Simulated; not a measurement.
Values are calculated unless marked as measured or tabulated.
Kinetic energies: the exact non-interacting value of the Kohn-Sham orbitals and orbital-free approximations, as 100 (|E| - |E exact|)/|E exact|, negative where the magnitude is too small. Species: At12+ [Xe] 4f14 5d5; S+ [Ne] 3s2 3p3; Rb7+ [Ar] 3d10 4s2; Co4+ [Ar] 3d5. Level of theory: non-relativistic Kohn-Sham, PBE, spin-polarised, spherical densities, point nucleus (a radial shooting solver on a logarithmic mesh with Libxc functionals). Every spin shell is full or empty, so the densities are truly spherical. Functionals are evaluated on that one density, not self-consistently.

| functional | At12+ | S+ | Rb7+ | Co4+ |
|---|---|---|---|---|
| exact (hartree) | 21223.7 | 397.089 | 2924.64 | 1377.45 |
| Thomas-Fermi | -4.53 | -7.26 | -5.85 | -6.48 |
| TF + vW/9 | -0.66 | -0.50 | -0.71 | -0.74 |
| TF + vW/5 | +2.43 | +4.91 | +3.40 | +3.85 |
| LC94 | +0.03 | +0.19 | +0.05 | +0.01 |
| Pearson | -0.82 | -1.53 | -1.07 | -1.28 |
| PG1 | +12.18 | +24.87 | +17.22 | +19.82 |
| DePristo-Kress | -0.19 | +0.09 | -0.07 | -0.07 |
| Ernzerhof | -0.46 | +0.13 | -0.36 | -0.29 |

Cost: 4 timed runs behind this needed 0.13 to 0.26 s of wall time each, on one thread (processor not recorded).
